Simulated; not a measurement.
Values are calculated unless marked as measured or tabulated.
Species: Sg+. Configuration: [Rn] 5f14 6d3 7s2.

Level of theory: scalar-relativistic Kohn-Sham, PBE, spin-unpolarised, spherical densities, finite nucleus; Fermi nuclear charge, rms radius 5.97 fm (estimated from 0.836 A^(1/3) + 0.57 fm) (a radial shooting solver on a logarithmic mesh with Libxc functionals).

Energy parts (Ry):
part                        energy
total                  -80908.2318
kinetic                102498.2343
electron-nucleus      -211456.9705
Hartree                 29278.2535
exchange-correlation    -1227.7491

Orbitals (lengths in bohr, moments of r in powers of bohr):
orbital  occ.  eigenvalue (Ry)       <r^4>   <1/r>
1s          2        -12179.45   8.798e-08   163.2
2s          2        -2414.721  0.00001112   38.56
2p          6        -1882.419  0.00001216   29.09
3s          2        -637.0477   0.0003926   13.93
3p          6        -493.7063   0.0005379   11.35
3d         10        -396.0862   0.0004271   10.31
4s          2        -176.2145    0.007439   6.108
4p          6        -129.7022     0.01138   5.115
4d         10        -92.49831     0.01387   4.597
4f         14        -56.37698     0.01322   4.250
5s          2        -43.21723      0.1138   2.864
5p          6        -28.02324      0.2006   2.389
5d         10        -14.88474      0.3658   2.023
5f         14         -2.86296       1.439   1.522
6s          2         -7.33308       2.410   1.245
6p          6         -3.63172       6.527  0.9525
6d          3         -0.87037       52.57  0.5936
7s          2         -1.04290       114.3  0.4507
7p          0         -0.50414       493.5  0.3103

The highest occupied level is 6d at -11.842 eV. The density falls to 0.001 e/bohr^3 at r = 4.45 bohr.

Run time: the run behind this took 0.2 s of wall time on one thread (processor not recorded).
